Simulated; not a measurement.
`[OH][GaH][F]` + `F[Si@H]1C[C@@H]1Cl` → `[OH][Ga]([F])[Cl]` + `F[SiH]1CC1`  (redistribution)

Program: an electronic-structure code. Geometries: PBE0-D4/def2-TZVP. ΔE: electronic, gas phase. CCSD(T)/CBS adds triple-zeta CCSD(T) − MP2 to the extrapolated MP2 energy (def2 sets, frozen cores). DFT in def2-TZVPP. B3LYP here is the variant with VWN-RPA as its local correlation; programs differ in this. For Ga outer-core shells are correlated without core-valence functions, which leaves a few kJ/mol of doubt a bond. Scalar relativity is left out up to krypton. One conformer a species, not always the lowest.

| level | ΔE (kJ/mol) | difference from CCSD(T)/CBS |
| --- | --- | --- |
| PBE-D4 | -161.9 | 10.3 |
| r2SCAN-D4 | -174.6 | -2.4 |
| PBE0-D4 | -171.0 | 1.2 |
| B3LYP-D4 | -168.5 | 3.7 |
| ωB97X-V | -171.1 | 1.1 |
| ωB97M-V | -170.7 | 1.5 |
| r2SCAN | -175.1 | -2.9 |
| PBE0 | -172.5 | -0.3 |
| B3LYP | -171.4 | 0.8 |
| HF/def2-TZVPP | -193.2 | -21.0 |
| MP2/def2-TZVPP | -178.9 | -6.7 |
| SCS-MP2/def2-TZVPP | -177.5 | -5.3 |
| HF/def2-QZVPP | -191.7 | -19.5 |
| MP2/def2-QZVPP | -175.7 | -3.5 |
| SCS-MP2/def2-QZVPP | -174.9 | -2.7 |
| CCSD/CBS(def2) | -174.9 | -2.7 |
| CCSD(T)/CBS | -172.2 | 0 |

Largest T1 diagnostic among the species: 0.015.

In def2-TZVPP, CCSD(T) changes the Hartree–Fock value by +16.2 kJ/mol (the triples alone add +2.7 kJ/mol) and MP2 changes it by +14.3 kJ/mol. From PBE to PBE0 (25 % exact exchange), in def2-TZVPP and without D4, ΔE moves by −8.9 kJ/mol.

CCSD(T)/CBS has its own doubt, a few kJ/mol and more with outer-core shells, so smaller differences from it don't rank the levels.

Wall times of runs on species here (5 to 9 atoms): PBE-D4/def2-TZVPP single point (4 runs), 1.7 to 3.6 s each on 2 to 4 threads; r2SCAN-D4/def2-TZVPP single point (4 runs), 2.6 to 6 s each on 2 to 4 threads; MP2/def2-QZVPP single point (4 runs), 11 to 24 s each on 2 to 4 threads; PBE0-D4/def2-TZVP vibrational analysis (3 runs), 46 s to 2.2 min each on 2 threads. They ran on Intel Xeon 6975P-C or Intel Xeon Platinum 8259CL (where recorded). Some hosts were shared, and the program was a development build.
